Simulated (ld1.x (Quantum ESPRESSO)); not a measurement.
Plane-wave convergence, TM semilocal potential for beryllium (Be)

```
Element                 : Be
Generator               : ld1.x (Quantum ESPRESSO) 7.5
Type                    : norm-conserving Troullier–Martins (semilocal form)
Functional              : LDA (PZ)
Relativity              : scalar-relativistic
Frozen core             : none
Valence charge          : 4
Reference configuration : 1s2 2s2 2p0
Partial waves           : 2p (bound, empty): rc 3.95 bohr; 3d channel at 0.4 Ry: rc 3.60 bohr; 1s (bound): rc 0.50 bohr
Local potential         : the s channel
Core correction         : none
```

Occupied shells without a wave of their own: 2s. They enter only through the test configuration that unscreens the potential.

The pseudo-atom Hamiltonian at the reference potential is diagonalised in spherical Bessel functions j_l(qr) that vanish at 20 bohr, with q² up to the cutoff. All-electron valence levels (Ry): 2p -0.1547, 1s -7.7125, 2s -0.4121.

Problem. How do the lowest levels (Ry) of each channel move with the cutoff, and are there ghosts?

Solution.

```tsv
cutoff (Ry)	p #1	p #2	d #1	d #2	s #1	s #2	s #3	Σ f·Δε (mRy)
8	-0.1544	0.0401	0.0664	0.1553	-2.7704	-0.1535	0.0333	10393.8
18	-0.1547	0.0400	0.0664	0.1553	-4.0489	-0.2309	0.0231	7682.0
35	-0.1547	0.0400	0.0664	0.1553	-5.1874	-0.2928	0.0165	5281.4
55	-0.1547	0.0400	0.0664	0.1553	-6.0715	-0.3373	0.0121	3424.1
90	-0.1547	0.0400	0.0664	0.1553	-6.8913	-0.3752	0.0086	1708.7
140	-0.1547	0.0400	0.0664	0.1553	-7.4273	-0.3980	0.0066	591.2
230	-0.1547	0.0400	0.0664	0.1553	-7.6810	-0.4083	0.0056	63.1
400	-0.1547	0.0400	0.0664	0.1553	-7.7111	-0.4097	0.0055	0.0
```

Result: no extra level below or beside the all-electron valence levels (p, d, s tested); the semilocal form is local in each channel, so this says nothing of the separable form that plane-wave codes build from it; 10 mRy is reached at 300 Ry and 1 mRy at over 300 Ry.

Run time: the calculation behind this took 0.66 s on one thread (processor not recorded).
